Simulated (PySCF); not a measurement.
# Working out the ionisation energy of Ra⁺

Ra⁺ [Rn] 7s1 (2S) → Ra²⁺ [Rn] (1S). Computed with PySCF 2.14 in ANO-RCC-VTZP (9s8p5d3f2g, 97 functions), with the spin-free X2C one-electron Hamiltonian (Gaussian nucleus). Frozen: [Xe] 4f14 5d10. Energies in hartree (1 hartree = 27.21139 eV):

```json
{"part": "UHF", "Ra⁺ (lower)": "-24973.358357", "Ra²⁺ (upper)": "-24973.011534"}
{"part": "CCSD correlation", "Ra⁺ (lower)": "-0.167028", "Ra²⁺ (upper)": "-0.148742"}
{"part": "(T)", "Ra⁺ (lower)": "-0.004782", "Ra²⁺ (upper)": "-0.003444"}
```

Task: What does Hartree-Fock give?

Result: (-24973.011534) − (-24973.358357) = 0.346823 hartree = 9.438 eV.

Task: What do CCSD and CCSD(T) give?

Result: The CCSD correlation energies differ by 0.018286 hartree = 0.498 eV and the triples by 0.001338 hartree = 0.036 eV, so CCSD gives 9.936 eV and CCSD(T) 9.972 eV.

Measured between the centres of the two terms (NIST): 10.147 eV, so CCSD(T) (valence and next inner shell) is off by -0.175 eV.

What remains against the reference includes basis incompleteness, the frozen core and higher excitations.
